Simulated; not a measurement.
Input (B3LYP-D3(BJ)/def2-TZVP):

Input:
```yaml
crystal:
  periodic: [false, false, false]
  atoms:
    - {symbol: Si, position_ang: [-0.25288383, -0.02050112, 0.01113428]}
    - {symbol: I, position_ang: [2.14394914, -0.04487965, 0.01565326]}
    - {symbol: H, position_ang: [-0.94384469, 1.25917437, 0.00789657]}
    - {symbol: H, position_ang: [-0.96993583, -1.28569654, 0.01043105]}
basis:
  gaussian:
    orbitals: def2-TZVP
hamiltonian:
  xc: b3lyp
  dispersion: d3bj
total_charge: 1
relax: {f_tol: 0.002, max_steps: 150}
```

Output:

```
Functional definition: B3LYP
integrals: 0.03 GiB planned
760 factors; their error is unknown
mean field: 0.28 GiB planned
mean field evaluation 1: about -16005.4201 eV, gradient 1.9e1 eV
mean field evaluation 2: about -16005.5296 eV, gradient 2.0e1 eV
mean field evaluation 4: about -16006.2674 eV, gradient 3.1e0 eV
mean field evaluation 8: about -16006.5353 eV, gradient 5.4e-2 eV
mean field -16006.53531599 eV, -588.2293232433 hartree, gradient 4.7e-5 eV, S^2 0.000000; 0 other end points of the search recorded, 0 dependent functions left out
the calculation of the forces begins
reference -16006.53553007 eV, -588.2293311107 hartree; 20, 20 occupied and 79, 79 virtual orbitals, 760 factors
relax step   1: F+E_penalty+E_count = -16006.70554656 eV  Δ(F+E_penalty+E_count) = +0.000e0 eV  max|allowed force component| = 1.479e0 eV/Å  Δτ_max = 0.0000 Å  (24 SCF iters, accepted)
these checks for a lower state are left out or cut short: starts, cluster_reference, orbital_swaps, neighbouring_geometries, increment
integrals: 0.03 GiB planned
760 factors; their error is unknown
mean field: 0.28 GiB planned
mean field evaluation 16: about -16006.3192 eV, gradient 9.2e-2 eV
mean field -16006.56549687 eV, -588.2304323701 hartree, gradient 1.8e-5 eV, S^2 0.000000; 0 other end points of the search recorded, 0 dependent functions left out
the calculation of the forces begins
reference -16006.56571054 eV, -588.2304402224 hartree; 20, 20 occupied and 79, 79 virtual orbitals, 760 factors
relax step   2: F+E_penalty+E_count = -16006.73857163 eV  Δ(F+E_penalty+E_count) = -3.303e-2 eV  max|allowed force component| = 8.448e-1 eV/Å  Δτ_max = 0.0828 Å  (30 SCF iters, accepted)
these checks for a lower state are left out or cut short: starts, cluster_reference, orbital_swaps, neighbouring_geometries, increment
integrals: 0.03 GiB planned
760 factors; their error is unknown
mean field: 0.28 GiB planned
mean field -16006.58552208 eV, -588.2311682830 hartree, gradient 9.5e-6 eV, S^2 0.000000; 0 other end points of the search recorded, 0 dependent functions left out
the calculation of the forces begins
reference -16006.58573626 eV, -588.2311761539 hartree; 20, 20 occupied and 79, 79 virtual orbitals, 760 factors
relax step   3: F+E_penalty+E_count = -16006.75732019 eV  Δ(F+E_penalty+E_count) = -1.875e-2 eV  max|allowed force component| = 3.538e-2 eV/Å  Δτ_max = 0.0371 Å  (30 SCF iters, accepted)
these checks for a lower state are left out or cut short: starts, cluster_reference, orbital_swaps, neighbouring_geometries, increment
integrals: 0.03 GiB planned
760 factors; their error is unknown
mean field: 0.28 GiB planned
mean field evaluation 32: about -16006.5857 eV, gradient 2.0e-4 eV
mean field -16006.58567129 eV, -588.2311737664 hartree, gradient 2.5e-5 eV, S^2 0.000000; 0 other end points of the search recorded, 0 dependent functions left out
the calculation of the forces begins
reference -16006.58588549 eV, -588.2311816380 hartree; 20, 20 occupied and 79, 79 virtual orbitals, 760 factors
relax step   4: F+E_penalty+E_count = -16006.75742861 eV  Δ(F+E_penalty+E_count) = -1.084e-4 eV  max|allowed force component| = 7.501e-3 eV/Å  Δτ_max = 0.0028 Å  (30 SCF iters, accepted)
these checks for a lower state are left out or cut short: starts, cluster_reference, orbital_swaps, neighbouring_geometries, increment
integrals: 0.03 GiB planned
760 factors; their error is unknown
mean field: 0.28 GiB planned
mean field -16006.58568375 eV, -588.2311742242 hartree, gradient 2.5e-5 eV, S^2 0.000000; 0 other end points of the search recorded, 0 dependent functions left out
the calculation of the forces begins
reference -16006.58589796 eV, -588.2311820964 hartree; 20, 20 occupied and 79, 79 virtual orbitals, 760 factors
relax step   5: F+E_penalty+E_count = -16006.75743042 eV  Δ(F+E_penalty+E_count) = -1.805e-6 eV  max|allowed force component| = 7.069e-4 eV/Å  Δτ_max = 0.0003 Å  (30 SCF iters, accepted)
integrals: 0.03 GiB planned
760 factors; their error is unknown
mean field: 0.28 GiB planned
mean field -16006.58568375 eV, -588.2311742242 hartree, gradient 2.5e-5 eV, S^2 0.000000; 1 other end points of the search recorded, 0 dependent functions left out
the calculation of the forces begins
reference -16006.58589796 eV, -588.2311820964 hartree; 20, 20 occupied and 79, 79 virtual orbitals, 760 factors
Total energy: -16006.75764463 eV, -588.2374936701 hartree
Atom 0 at    -0.219427    -0.020792     0.010840 Å, force    -0.000707     0.000005    -0.000033 eV/Å
Atom 1 at     2.099125    -0.044474     0.015645 Å, force    -0.000161     0.000003     0.000007 eV/Å
Atom 2 at    -0.938199     1.260043     0.008046 Å, force     0.000433    -0.000274     0.000013 eV/Å
Atom 3 at    -0.964214    -1.286680     0.010583 Å, force     0.000436     0.000266     0.000013 eV/Å
Dipole moment:    -1.035864     0.010580    -0.002146 e Å
```
